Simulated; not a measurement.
Predict a relaxed structure of [Mn(NCS)6]2- (MnC6S6N6²⁻), charge -2, quartet, at PBE-D4/def2-SVP.


Cartesian coordinates in Å:
```
Mn -0.0013 -0.0007 -0.0022
N 1.1698 0.8025 1.2719
C 1.8999 1.3093 2.0671
S 2.8936 1.9981 3.1495
N -1.1727 -0.8042 -1.2766
C -1.9026 -1.3121 -2.0712
S -2.8962 -2.0022 -3.1529
N 0.1686 -1.6759 0.8952
C 0.2715 -2.7247 1.4536
S 0.4118 -4.1514 2.2140
N -0.1715 1.6747 -0.8996
C -0.2738 2.7254 -1.4543
S -0.4136 4.1546 -2.2102
N 1.4953 -0.4381 -1.1021
C 2.4319 -0.7109 -1.7881
S 3.7061 -1.0823 -2.7219
N -1.4969 0.4371 1.0988
C -2.4267 0.7129 1.7929
S -3.6929 1.0878 2.7361
```
Point group Oh (tolerance 0.1 Å). The metal has 6 neighbours: N 1.91 Å, N 1.91 Å, N 1.91 Å, N 1.91 Å, N 1.91 Å, N 1.91 Å. This is one stationary point.

A multiply charged anion in the gas phase is held together partly by the finite basis. The highest occupied level of the charge -2 quartet lies above zero (up to 0.18 eV). The electron is either unbound and held by the finite basis, or the level is raised by self-interaction error.

The PBE-D4/def2-SVP relaxation behind this (19 atoms in its input) took 27 s on one NVIDIA H100 GPU, with 2 threads of AMD EPYC 7R13. The host and GPU were shared, so the time is rough. The program was a development build.
